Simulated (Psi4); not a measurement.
Cl₃In, charge +2, triplet, at a GFN2-xTB geometry of the parent state (such geometries of metal compounds can be far from the true shape) (a state made from the parent by changing its charge; the spin is typed, not shown lowest) (all electrons, no relativity); Psi4 with B3LYP/STO-3G.

The Psi4 input:
```
memory 2 GB

molecule mol {
2 3
  In   -0.000000   -0.000000   -0.000000
  Cl    2.291653   -0.208185   -0.449253
  Cl   -0.922226   -1.032741    1.892033
  Cl   -1.369428    1.240926   -1.442780
}

set basis sto-3g
set reference uks
set scf_type pk

energy('b3lyp')
print_variables()
```

Output, abridged:

```
   => Loading Basis Set <=

    Name: STO-3G
    Role: ORBITAL
    Keyword: BASIS

         ---------------------------------------------------------
                                   SCF
               by Justin Turney, Rob Parrish, Andy Simmonett
                          and Daniel G. A. Smith
                              UKS Reference
         ---------------------------------------------------------

  ==> Geometry <==

    Molecular point group: c1
    Full point group: C1

    Geometry (in Angstrom), charge = 2, multiplicity = 3:

       Center              X                  Y                   Z               Mass
    ------------   -----------------  -----------------  -----------------  -----------------
         IN           0.000000159086     0.000000000000    -0.000000000000   114.903878776000
         CL           2.291653159086    -0.208185000000    -0.449253000000    34.968852682000
         CL          -0.922225840914    -1.032741000000     1.892033000000    34.968852682000
         CL          -1.369427840914     1.240926000000    -1.442780000000    34.968852682000

  Running in c1 symmetry.

  Rotational constants: A =      0.05847  B =      0.05847  C =      0.02923 [cm^-1]
  Rotational constants: A =   1752.79542  B =   1752.79497  C =    876.39760 [MHz]
  Nuclear repulsion =  677.021379870600981

  Charge       = 2
  Multiplicity = 3
  Electrons    = 98
  Nalpha       = 50
  Nbeta        = 48

  ==> Algorithm <==

  SCF Algorithm Type is PK.
  DIIS enabled.
  MOM disabled.
  Fractional occupation disabled.
  Guess Type is SAD.
  Energy threshold   = 1.00e-06
  Density threshold  = 1.00e-06
  Integral threshold = 1.00e-12

  ==> Primary Basis <==

  Basis Set: STO-3G
    Blend: STO-3G
    Number of shells: 26
    Number of basis functions: 54
    Number of Cartesian functions: 56
    Spherical Harmonics?: true
    Max angular momentum: 2

  ==> DFT Potential <==

   => LibXC <=

    Version 7.1.2
    S. Lehtola, C. Steigemann, M. J. T. Oliveira, and M. A. L. Marques,  SoftwareX 7, 1–5 (2018) (10.1016/j.softx.2017.11.002)

   => Composite Functional: B3LYP <=

    B3LYP Hyb-GGA Exchange-Correlation Functional

    P. J. Stephens, F. J. Devlin, C. F. Chabalowski, and M. J. Frisch,  J. Phys. Chem. 98, 11623 (1994) (10.1021/j100096a001)

    Deriv               =              1
    GGA                 =           TRUE
    Meta                =          FALSE

    Exchange Hybrid     =           TRUE
    MP2 Hybrid          =          FALSE

   => Exchange Functionals <=

    0.0800   Slater exchange
    0.7200         Becke 88

   => Exact (HF) Exchange <=

    0.2000               HF

   => Correlation Functionals <=

    0.1900   Vosko, Wilk & Nusair (VWN5_RPA)
    0.8100   Lee, Yang & Parr

   => LibXC Density Thresholds  <==

    XC_HYB_GGA_XC_B3LYP:  1.00E-15

   => Molecular Quadrature <=

    Radial Scheme          =       TREUTLER
    Pruning Scheme         =           NONE
    Nuclear Scheme         =       TREUTLER

    Blocking Scheme        =         OCTREE
    BS radius alpha        =              1
    Pruning alpha          =              1
    Radial Points          =             75
    Spherical Points       =            302
    Total Points           =          79700
    Total Blocks           =            683
    Max Points             =            256
    Max Functions          =             43
    Weights Tolerance      =       1.00E-15

  ==> Integral Setup <==

  Using in-core PK algorithm.
   Calculation information:
      Number of atoms:                   4
      Number of AO shells:              26
      Number of primitives:             78
      Number of atomic orbitals:        56
      Number of basis functions:        54

      Integral cutoff                 1.00e-12
      Number of threads:                 1

  Performing in-core PK
  Using 2206710 doubles for integral storage.
  We computed 35221 shell quartets total.
  Whereas there are 61776 unique shell quartets.

[...]
   @UKS iter   9: -7049.65711395676772   -7.87442e-03   3.41230e-03 ADIIS/DIIS
   @UKS iter  10: -7049.67481130633587   -1.76973e-02   2.69662e-03 ADIIS/DIIS
   @UKS iter  11: -7049.69424300696483   -1.94317e-02   1.77759e-03 ADIIS/DIIS
   @UKS iter  12: -7049.71094123566400   -1.66982e-02   3.88672e-04 ADIIS/DIIS
   @UKS iter  13: -7049.71123860101761   -2.97365e-04   2.86274e-04 ADIIS/DIIS
   @UKS iter  14: -7049.71148757441915   -2.48973e-04   1.53486e-04 ADIIS/DIIS
   @UKS iter  15: -7049.71160878159935   -1.21207e-04   2.64945e-05 DIIS
   @UKS iter  16: -7049.71163254186831   -2.37603e-05   2.40794e-05 DIIS
   @UKS iter  17: -7049.71165947005466   -2.69282e-05   1.25610e-05 DIIS
   @UKS iter  18: -7049.71169671714870   -3.72471e-05   1.93550e-05 DIIS
   @UKS iter  19: -7049.71170249933493   -5.78219e-06   9.56391e-06 DIIS
   @UKS iter  20: -7049.71171281510760   -1.03158e-05   1.07659e-05 DIIS
   @UKS iter  21: -7049.71172480409587   -1.19890e-05   2.13785e-05 DIIS
   @UKS iter  22: -7049.71172794191807   -3.13782e-06   6.86240e-06 DIIS
   @UKS iter  23: -7049.71172886847671   -9.26559e-07   7.66403e-06 DIIS
   @UKS iter  24: -7049.71172921642210   -3.47945e-07   2.08709e-06 DIIS
   @UKS iter  25: -7049.71172925372775   -3.73057e-08   4.03807e-07 DIIS
  Energy and wave function converged.

  ==> Post-Iterations <==

   Electrons on quadrature grid:
      Nalpha   =   49.9999852597 ; deviation = -1.474e-05
      Nbeta    =   47.9999863237 ; deviation = -1.368e-05
      Ntotal   =   97.9999715834 ; deviation = -2.842e-05

   @Spin Contamination Metric:   9.453853913E-03
   @S^2 Expected:                2.000000000E+00
   @S^2 Observed:                2.009453854E+00
   @S   Expected:                1.000000000E+00
   @S   Observed:                1.000000000E+00

    Orbital Energies [Eh]
    ---------------------

    Alpha Occupied:

[...]
    Alpha Virtual:

[...]
      54A     -0.285507

    Beta Occupied:

[...]
    Beta Virtual:

[...]
    Final Occupation by Irrep:
              A
    DOCC [    48 ]
    SOCC [     2 ]
    NA   [    50 ]
    NB   [    48 ]

  @UKS Final Energy: -7049.71172925372775

   => Energetics <=

    Nuclear Repulsion Energy =            677.0213798706009811
    One-Electron Energy =              -11053.7646119729251950
    Two-Electron Energy =                3519.9277889842401237
    DFT Exchange-Correlation Energy =    -192.8962861356433791
    Empirical Dispersion Energy =           0.0000000000000000
    VV10 Nonlocal Energy =                  0.0000000000000000
    Total Energy =                      -7049.7117292537277535

  UHF NO Occupations:
  HONO-2 :   48  A 1.9966109
  HONO-1 :   49  A 1.0000000
  HONO-0 :   50  A 1.0000000
  LUNO+0 :   51  A 0.0033891
  LUNO+1 :   52  A 0.0006876
  LUNO+2 :   53  A 0.0005076
  LUNO+3 :   54  A 0.0001487

Computation Completed

Properties will be evaluated at   0.000000,   0.000000,   0.000000 [a0]

Properties computed using the SCF density matrix

 Multipole Moments:

 ------------------------------------------------------------------------------------
     Multipole            Electronic (a.u.)      Nuclear  (a.u.)        Total (a.u.)
 ------------------------------------------------------------------------------------

 L = 1.  Multiply by 2.5417464519 to convert [e a0] to [Debye]
 Dipole X            :         -0.2034291           -0.0000021           -0.2034311
 Dipole Y            :         -0.2280383            0.0000000           -0.2280383
 Dipole Z            :          0.4177091           -0.0000000            0.4177091
 Magnitude           :                                                    0.5175583

 ------------------------------------------------------------------------------------

  Variable Map:
  ----------------------------------------------------------------------------
[...]
  Array Variable Map:
  ----------------------------------------------------------------------------
[...]
[...]
```
